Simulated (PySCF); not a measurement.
**Successive ionisation energies of protactinium**

Calculated with PySCF 2.14, two-component X2C-1e (Gaussian nucleus, no Breit or QED terms), each ion in its own even-tempered basis; GMP2 freezes the deep shells of the larger ions and drops the highest virtual spinors; eV.

```json
{"ion": "Pa⁵⁷⁺", "configuration": "[Ar] 3d10 4s2 4p4", "GHF (spin-free)": "3695.4", "GHF (screened spin-orbit)": "3626.9", "GMP2 (screened spin-orbit)": "3627.8", "NIST": "3637 ± 6", "kind": "theoretical"}
{"ion": "Pa⁵⁸⁺", "configuration": "[Ar] 3d10 4s2 4p3", "GHF (spin-free)": "3792.7", "GHF (screened spin-orbit)": "3702.8", "GMP2 (screened spin-orbit)": "3703.7", "NIST": "3709 ± 6", "kind": "theoretical"}
{"ion": "Pa⁵⁹⁺", "configuration": "[Ar] 3d10 4s2 4p2", "GHF (spin-free)": "3861.7", "GHF (screened spin-orbit)": "4064.5", "GMP2 (screened spin-orbit)": "4066.1", "NIST": "4077 ± 7", "kind": "theoretical"}
{"ion": "Pa⁶⁰⁺", "configuration": "[Ar] 3d10 4s2 4p1", "GHF (spin-free)": "3936.4", "GHF (screened spin-orbit)": "4151.3", "GMP2 (screened spin-orbit)": "4151.9", "NIST": "4161 ± 10", "kind": "theoretical"}
{"ion": "Pa⁶¹⁺", "configuration": "[Ar] 3d10 4s2", "GHF (spin-free)": "4346.3", "GHF (screened spin-orbit)": "4345.1", "GMP2 (screened spin-orbit)": "4348.1", "NIST": "4370 ± 12", "kind": "theoretical"}
{"ion": "Pa⁶²⁺", "configuration": "[Ar] 3d10 4s1", "GHF (spin-free)": "4425.6", "GHF (screened spin-orbit)": "4424.4", "GMP2 (screened spin-orbit)": "4425.7", "NIST": "4454 ± 5", "kind": "semi-empirical"}
{"ion": "Pa⁶³⁺", "configuration": "[Ar] 3d10", "GHF (spin-free)": "7258.2", "GHF (screened spin-orbit)": "7184.2", "GMP2 (screened spin-orbit)": "7185.6", "NIST": "7181 ± 19", "kind": "theoretical"}
{"ion": "Pa⁶⁴⁺", "configuration": "[Ar] 3d9", "GHF (spin-free)": "7416.6", "GHF (screened spin-orbit)": "7345.2", "GMP2 (screened spin-orbit)": "7346.6", "NIST": "7341 ± 24", "kind": "theoretical"}
{"ion": "Pa⁶⁵⁺", "configuration": "[Ar] 3d8", "GHF (spin-free)": "7587.5", "GHF (screened spin-orbit)": "7515.5", "GMP2 (screened spin-orbit)": "7516.6", "NIST": "7510 ± 30", "kind": "theoretical"}
{"ion": "Pa⁶⁶⁺", "configuration": "[Ar] 3d7", "GHF (spin-free)": "7759.7", "GHF (screened spin-orbit)": "7696.9", "GMP2 (screened spin-orbit)": "7697.0", "NIST": "7690 ± 40", "kind": "theoretical"}
{"ion": "Pa⁶⁷⁺", "configuration": "[Ar] 3d6", "GHF (spin-free)": "7922.4", "GHF (screened spin-orbit)": "7870.0", "GMP2 (screened spin-orbit)": "7869.7", "NIST": "7870 ± 40", "kind": "theoretical"}
{"ion": "Pa⁶⁸⁺", "configuration": "[Ar] 3d5", "GHF (spin-free)": "8149.5", "GHF (screened spin-orbit)": "8038.6", "GMP2 (screened spin-orbit)": "8038.4", "NIST": "8040 ± 50", "kind": "theoretical"}
```

(1) Where is the largest relative jump?

## Answers

(1) From Pa⁶²⁺ to Pa⁶³⁺: 4425.7 to 7185.6 eV, where the electron removed from [Ar] 3d10 comes from a deeper shell or subshell.
